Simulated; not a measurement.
Results of a calculation; reference values are marked as such.
These are the eigenvalues of the occupied orbitals of an atom or ion with whole-number occupations (eV). Level of theory: scalar-relativistic Kohn-Sham, PBE, spin-polarised, spherical densities, finite nucleus; Fermi nuclear charge, rms radius of each element as measured or else 0.836 A^(1/3) + 0.57 fm (a radial shooting solver on a logarithmic mesh with Libxc functionals).

orbital  eigenvalue
1s down   -109917.6
1s up     -109917.6
2s up     -20391.38
2s down   -20391.36
2p up     -17078.45
2p down   -17078.44
3s up     -5116.811
3s down   -5116.805
3p up     -4191.202
3p down   -4191.195
3d up     -3357.871
3d down   -3357.859
4s up     -1292.117
4s down   -1292.103
4p up     -989.2858
4p down   -989.2732
4d up     -674.2714
4d down   -674.2562
4f up     -337.0155
4f down   -336.9988
5s up     -290.4325
5s down   -290.3827
5p up     -198.1373
5p down   -198.0920
5d up      -98.4527
5d down    -98.4120
6s up      -53.3525
6s down    -53.1337
6p up      -30.7949
6p down    -30.3948
7s up      -10.2793
7s down     -9.8475
6d up       -9.7809

Which element is it, and in what charge state? The configuration may be excited. Open shells, if any, are filled with parallel spins first.

Answer. Z = 90, thorium, charge +1: Th+ in [Rn] 6d1 7s2. The list shows which subshells hold electrons but not how many an open one holds; the 1s level, -4039.4 hartree, gives Z - s = 89.9 by -(Z - s)^2/2, which with screening and relativity narrows Z to a few neighbours, and the depths of the outer levels then fix element, charge and occupations together.

The run behind this needed 0.35 s of wall time on one thread (processor not recorded).
